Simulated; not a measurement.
Correlation energies from several functionals, in hartree. Species: P4+ [Ne] 3s1; Li2+ 1s1; Th4+ [Rn]; Tb4+ [Xe] 4f7. Calculated with a radial shooting solver on a logarithmic mesh with Libxc functionals: non-relativistic Kohn-Sham, LDA (Slater exchange, Perdew-Wang correlation), spin-polarised, spherical densities, point nucleus. Every spin shell is full or empty, so the densities are truly spherical. Functionals are evaluated on that one density, not self-consistently.

functional       P4+        Li2+     Th4+     Tb4+
PW92        -0.93605   -0.034012  -9.2451  -6.2279
Chachiyo    -0.92057   -0.033672  -9.1500  -6.1461
PBE         -0.40661  -0.0061751  -5.4533  -3.5448
LYP         -0.46529           0  -4.7588  -3.2442
AM05        -0.84512   -0.029701  -8.7296  -5.8393
revTPSS     -0.41724           0  -5.4927  -3.5789
SCAN        -0.40555           0  -5.4791  -3.5696
B95         -0.49644           0  -6.8368  -4.4080

Time and hardware: 4 timed runs behind this took 0.09 to 0.42 s of wall time each, on one thread (processor not recorded).
